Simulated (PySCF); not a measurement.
## Distorted geometries of Lu(CH3)3

Lu(CH3)3 (singlet in the valence; each metal's 4f electrons, 14 of them, lie in its core potential, out of spins and levels). PySCF 2.14.0, RKS TPSS, Lu lcecp-1-SVP with ECP60, C def2-SVP, H def2-SVP; non-relativistic Hamiltonian with scalar-relativistic core potentials where named; density fitting; no spin-orbit coupling. Relaxed geometry:

```xyz
13

Lu    0.0000    0.0000    0.7055
C     2.2186   -0.0029   -0.0274
H     2.3423    0.6834   -0.8944
H     2.9684    0.3299    0.7255
H     2.5509   -1.0061   -0.3737
C    -1.1068    1.9228   -0.0274
H    -1.7630    1.6868   -0.8944
H    -1.7699    2.4058    0.7255
H    -0.4042    2.7121   -0.3737
C    -1.1118   -1.9199   -0.0274
H    -0.5793   -2.3702   -0.8944
H    -1.1985   -2.7357    0.7255
H    -2.1467   -1.7061   -0.3737
```

Problem. Order these distorted geometries by energy above the relaxed one, lowest first.
A.
```xyz
13

Lu    0.0115    0.0224    0.5204
C     2.3311    0.0935   -0.0099
H     2.3489    0.7056   -0.8730
H     2.9719    0.4111    0.7455
H     2.6307   -1.1933   -0.4436
C    -1.2953    2.0162    0.0185
H    -1.6130    1.6776   -0.9894
H    -1.8419    2.4392    0.6630
H    -0.3883    2.6332   -0.4171
C    -1.0366   -1.9358   -0.0883
H    -0.6432   -2.3396   -0.8093
H    -1.3357   -2.7407    0.7998
H    -2.1401   -1.7894   -0.1211
```
B.
```xyz
13

Lu    0.0756   -0.1229    0.6744
C     2.2460    0.0081   -0.0286
H     2.3245    0.6739   -0.8328
H     2.9699    0.3338    0.7167
H     2.6505   -1.0622   -0.4725
C    -1.1138    1.9204   -0.0483
H    -1.6989    1.6949   -0.9548
H    -1.8080    2.3824    0.6984
H    -0.4630    2.6662   -0.3858
C    -1.0793   -1.8688    0.0226
H    -0.5616   -2.3218   -0.8312
H    -1.3107   -2.5671    0.7059
H    -2.2311   -1.7368   -0.2684
```
C.
```xyz
13

Lu   -0.0174    0.0257    0.7663
C     2.2826    0.0652   -0.0547
H     2.3698    0.6698   -0.9107
H     2.9351    0.3145    0.7154
H     2.5166   -1.0277   -0.3745
C    -1.1049    1.9557   -0.0697
H    -1.7577    1.6940   -0.9135
H    -1.7627    2.3340    0.7519
H    -0.4645    2.6789   -0.3437
C    -1.1204   -1.9092   -0.0299
H    -0.6105   -2.3518   -0.8521
H    -1.1441   -2.7380    0.7087
H    -2.1219   -1.7110   -0.3979
```

Solution. C (0.58 eV), B (1.03 eV), A (3.39 eV).

Problem. Which forces (eV/Å) act in the one that lies 3.39 eV up?

Solution. 
```
Lu  -0.05  0.51  0.38
C   -2.20 -5.19 -1.43
H    0.60  1.05 -1.53
H    1.96  0.57  1.54
H   -0.61  3.75  1.34
C    8.13 -4.45 -6.63
H   -1.36  0.08  0.35
H   -5.16  4.06  4.91
H   -1.18 -0.14  1.34
C   -6.08  3.29 11.31
H    4.14 -5.34 -8.68
H    1.84  1.13 -1.52
H   -0.01  0.68 -1.37
```
Forces carry noise of the integration grid, about 0.01 to 0.03 eV/Å.

No frequency check is given that shows the relaxed geometry to be a minimum. An lcecp potential fixes the number of 4f electrons, so in runs with it no electron can move into or out of that shell.

Time and hardware: 3 timed runs behind this (inputs of 13 atoms) took 7.9 s to 1.8 min of wall time each, on 2 threads of Intel Xeon 6975P-C (Granite Rapids). The hosts were shared, so the times are rough.
